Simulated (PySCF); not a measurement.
Screening by computed properties: pick the candidate that meets the target.

Species are written as SMILES; each is one conformer at its optimised geometry, gas phase, non-relativistic unless stated. Electronic properties by PySCF.

The conformers computed, where there is a choice (atom-mapped SMILES and torsion angles):
- `[CH3:1][CH2:2][CH2:3][C:4]([Cl:5])([Cl:6])[Cl:7]`: C1–C2–C3–C4 180°, C2–C3–C4–Cl5 180°
- `[CH2:1]=[C:2]([CH3:3])[SiH2:4][C@@H:5]([F:6])[S:7][CH3:8]`: C1–C2–Si4–C5 -4°, C2–Si4–C5–F6 61°, Si4–C5–S7–C8 172°
- `[N:1]#[C:2][C:3]([C:4]#[N:5])=[CH:6][CH2:7]/[CH:8]=[CH:9]/[F:10]`: C3–C6–C7–C8 111°, C6–C7–C8–C9 -112°
- `[CH:1]#[C:2][P:3]([CH2:4][CH:5]=[CH2:6])[C:7]([F:8])([F:9])[F:10]`: C2–P3–C4–C5 -166°, P3–C4–C5–C6 113°, C2–P3–C7–F8 57°
- `[F:1][C:2]([F:3])=[C:4]([F:5])[C@@H:6]1[CH2:7][C@:8]12[CH2:9][C@@:10]2([F:11])[Cl:12]`: C2–C4–C6–C7 -146°
- `[CH2:1]=[C:2]1[C@@H:3]([C:4](=[O:5])[OH:6])[C@@H:7]1[O:8][SiH2:9][F:10]`: C2–C3–C4–O5 39°, C3–C7–O8–Si9 171°, C7–O8–Si9–F10 179°, H–O6–C4–C3 180°
- `[CH2:1]=[CH:2][P:3]([C:4]#[C:5][CH3:6])[C:7]([F:8])([F:9])[F:10]`: C1–C2–P3–C4 -25°, C2–P3–C7–F8 52°

The conformers of `CCCPCCC(F)(F)F` aren't listed.

(1) Wanted: HOMO–LUMO gap above 7.2 eV (PBE0/pcSseg-1) and HOMO energy above -7.3 eV (PBE0/pcSseg-1), at GFN2-xTB geometries. Which candidate meets both?
A. `CCCPCCC(F)(F)F`
B. `C=C1[C@@H](C(=O)O)[C@@H]1O[SiH2]F`
C. `[C@H]1(C(=C(F)F)F)[C@@]2(C[C@@]2(F)Cl)C1`
D. `C#CP(CC=C)C(F)(F)F`
E. `C=C(C)[SiH2][C@@H](F)SC`
F. `CCCC(Cl)(Cl)Cl`
G. `N#CC(C#N)=CC/C=C/F`

(2) Wanted: smallest rotational constant between 0.5 GHz and 0.8 GHz (GFN2-xTB) and dipole moment below 3 D (PBE0/pcSseg-1), at GFN2-xTB geometries. Which candidate meets both?
A. `C=CP(C#CC)C(F)(F)F`
B. `C[C@@H]1C[Si@@H](C)[C@@H]1C`
C. `C=C(C)[SiH2][C@@H](F)SC`
D. `CCCC(Cl)(Cl)Cl`
E. `FC(F)=C(F)[C@@H]1C[C@]12C[C@@]2(F)Cl`

Answers

(1) A. Computed values:
```
                                 species  HOMO–LUMO gap  HOMO energy
                      N#CC(C#N)=CC/C=C/F        5.39 eV     -8.12 eV
                 C=C(C)[SiH2][C@@H](F)SC        6.58 eV     -6.79 eV
                      C#CP(CC=C)C(F)(F)F        6.71 eV     -7.47 eV
[C@H]1(C(=C(F)F)F)[C@@]2(C[C@@]2(F)Cl)C1        7.12 eV     -7.21 eV
       C=C1[C@@H](C(=O)O)[C@@H]1O[SiH2]F        7.32 eV     -7.96 eV
                          CCCPCCC(F)(F)F        7.69 eV     -6.97 eV
                          CCCC(Cl)(Cl)Cl        8.05 eV     -8.66 eV
```

(2) C. Computed values:
```
                             species  smallest rotational constant  dipole moment
FC(F)=C(F)[C@@H]1C[C@]12C[C@@]2(F)Cl                     0.352 GHz         1.42 D
             C=C(C)[SiH2][C@@H](F)SC                     0.584 GHz         1.69 D
                  C=CP(C#CC)C(F)(F)F                     0.659 GHz         3.25 D
                      CCCC(Cl)(Cl)Cl                     0.934 GHz         2.26 D
         C[C@@H]1C[Si@@H](C)[C@@H]1C                     1.247 GHz         0.59 D
```

Time and hardware: 9 timed runs behind this (PBE0/pcSseg-1 NMR shielding; inputs of 14 to 22 atoms) took 28 s to 2.3 min of wall time each (median 69 s), on one thread of Arm Neoverse N1 or Intel Xeon at 2.7 GHz (where recorded). Some hosts were shared, so the times are rough.
